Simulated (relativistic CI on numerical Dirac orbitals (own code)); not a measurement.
Electric-dipole transitions in Lv IV

Method of calculation: Dirac-Coulomb-Breit CI, orbitals from a KLI potential per configuration, QED by a radiative potential, valence Slater integrals scaled by 0.85, P86 correlation energy added to each configuration (own radial code, finite nucleus).

CI space (outside the closed core [Rn] 5f14): 6d¹⁰7s²7p, 6d¹⁰7s²7d, 6d¹⁰7s7p², 6d¹⁰7s²8s, 6d¹⁰7s²7f, 6d¹⁰7s²8p, 6d¹⁰7p³, 6d¹⁰7s²6f, 6d¹⁰7s7p7d, 6d¹⁰7s²9s, 6d¹⁰7s²8d, 6d¹⁰7s²9p, 6d⁹7s²7p², 6d¹⁰7s²10s, 6d¹⁰7s²5g, 6d¹⁰7s7p7f, 6d¹⁰7s²9d, 6d⁹7s²7p6f, 6d¹⁰7s²8f, 6d¹⁰7s7p8s, 6d¹⁰7s7p8p, 6d¹⁰7s7p6f, 6d¹⁰7s7d², 6d⁹7s²7p7d, 6d¹⁰7p7d², 6d¹⁰7d³, 6d¹⁰7d²8s, 6d¹⁰7d²7f, 6d¹⁰7d²8p, 6d¹⁰6f7d², 6d¹⁰7p6f², 6d¹⁰6f²7d, 6d¹⁰6f²8s, 6d¹⁰6f²7f, 6d¹⁰6f²8p, 6d¹⁰6f³, 6d¹⁰7p5g², 6d¹⁰5g²7d, 6d¹⁰5g²8s, 6d¹⁰5g²7f, 6d¹⁰5g²8p, 6d¹⁰5g²6f. Double excitations out of closed p, d and f shells are left out; levels of such configurations are missing from the list, as are those of other unlisted configurations, and high levels can miss mixing partners. These lack a partner that the ground configuration has and come out too high: 6d⁹7s²7p², 6d⁹7s²7p6f, 6d⁹7s²7p7d, 6d¹⁰7s²9s, 6d¹⁰7s²8d.

| λ vac (nm) | Lower | Upper | A (s⁻¹) | gf | Branching (%) |
| --- | --- | --- | --- | --- | --- |
| 47.461 | 6d¹⁰7s²7p ²P°1/2 [1] | 6d⁹7s²7p² ²D3/2 [23] | 1.73e+10 | 2.34e+00 | 99.9 |
| 47.899 | 6d¹⁰7s²7p ²P°1/2 [1] | 6d⁹7s²7p² ²S1/2 [22] | 1.17e+10 | 8.03e-01 | 99.8 |
| 53.085 | 6d¹⁰7s²7p ²P°3/2 [2] | 6d¹⁰7s²9d ²D3/2 [51] | 1.17e+10 | 1.97e+00 | 96.6 |
| 55.453 | 6d¹⁰7s²7p ²P°1/2 [1] | 6d¹⁰7s7p² ²D3/2 [12] | 1.33e+10 | 2.45e+00 | 100.0 |
| 56.424 | 6d¹⁰7s²7p ²P°1/2 [1] | 6d¹⁰7s7p² ²P1/2 [10] | 1.00e+10 | 9.56e-01 | 91.9 |
| 58.922 | 6d¹⁰7s7p² ⁴P1/2 [3] | 6d¹⁰7s7p7d ⁴D°1/2 [52] | 1.55e+10 | 1.61e+00 | 93.0 |
| 59.445 | 6d¹⁰7s7p² ⁴P1/2 [3] | 6d¹⁰7s7p7d ⁴D°3/2 [50] | 1.01e+10 | 2.15e+00 | 84.4 |
| 98.550 | 6d¹⁰7s7p² ⁴P3/2 [6] | 6d¹⁰7s7p7d ⁴F°5/2 [45] | 3.70e+09 | 3.23e+00 | 86.8 |
| 98.635 | 6d¹⁰7s²7p ²P°3/2 [2] | 6d¹⁰7s²7d ²D5/2 [11] | 4.34e+09 | 3.80e+00 | 100.0 |
| 120.18 | 6d¹⁰7s7p² ²D5/2 [7] | 6d¹⁰7s7p8s ⁴P°3/2 [35] | 1.20e+09 | 1.04e+00 | 34.7 |
| 121.57 | 6d¹⁰7s7p² ⁴P3/2 [6] | 6d¹⁰7s7p8s ⁴P°1/2 [28] | 2.53e+09 | 1.12e+00 | 68.3 |
| 127.08 | 6d¹⁰7s²7p ²P°3/2 [2] | 6d¹⁰7s²8s ²S1/2 [5] | 2.31e+09 | 1.12e+00 | 39.5 |
| 149.26 | 6d¹⁰7s²7d ²D5/2 [11] | 6d¹⁰7s²7f ²F°7/2 [33] | 7.08e+08 | 1.89e+00 | 81.2 |
| 163.57 | 6d¹⁰7s²6f ²F°7/2 [14] | 6d¹⁰7s²5g ²G9/2 [43] | 1.29e+09 | 5.17e+00 | 95.5 |
| 164.74 | 6d¹⁰7s²6f ²F°5/2 [15] | 6d¹⁰7s²5g ²G7/2 [44] | 1.30e+09 | 4.23e+00 | 92.2 |
| 187.66 | 6d¹⁰7s²8p ²P°1/2 [13] | 6d¹⁰7s²8d ²D3/2 [26] | 8.03e+08 | 1.70e+00 | 13.5 |
| 209.32 | 6d¹⁰7s²8s ²S1/2 [5] | 6d¹⁰7s²8p ²P°3/2 [17] | 8.38e+08 | 2.20e+00 | 72.2 |
| 290.82 | 6d¹⁰7s²8p ²P°3/2 [17] | 6d¹⁰7s²8d ²D5/2 [27] | 5.91e+08 | 4.50e+00 | 83.6 |
| 347.87 | 6d¹⁰7s²7d ²D3/2 [8] | 6d¹⁰7s²6f ²F°5/2 [15] | 1.20e+08 | 1.31e+00 | 81.5 |
| 378.03 | 6d¹⁰7s²8p ²P°3/2 [17] | 6d¹⁰7s²9s ²S1/2 [25] | 4.17e+08 | 1.79e+00 | 12.6 |

Terms are leading LS components. Brackets give the number of a level in order of energy, since labels repeat. The list gives strong lines, with weight on those to low levels, without lines whose two gauges differ by over a factor of 2.5, among the lowest 53 of 1870 levels, so that lines to higher ones, which can be the strongest, are missing, and without lines across small gaps between configurations, and without 39 lines that miss the measured interval by over 3.5 %, start from a term whose rates miss tabulated ones by over 60 %, have gauges far apart or, lacking measured levels, span too small a gap for the errors found; lines with a level outside our table were not tested and can miss by more. Levels whose partners in the same complex of configurations lie outside the list can be far off, and so can their lines. Rates are taken at the computed energies, electric ones in the length gauge.

Correlation outside the listed configurations is missing or only estimated: errors of thousands of cm⁻¹ between configurations and terms are usual at this charge. Rates and lifetimes follow the computed energies and can be off by large factors. The fine structure of a lone outer electron comes out too small, for d and f at times inverted, and misplaced configurations move strength between like terms.

LS names give the leading component of a level, which can be under half, so a name can repeat, a term be missing and a line seem to break the LS rules.

Timing: the calculation behind this took 8.5 s on one thread of Arm Neoverse V1. The host was shared with other jobs.
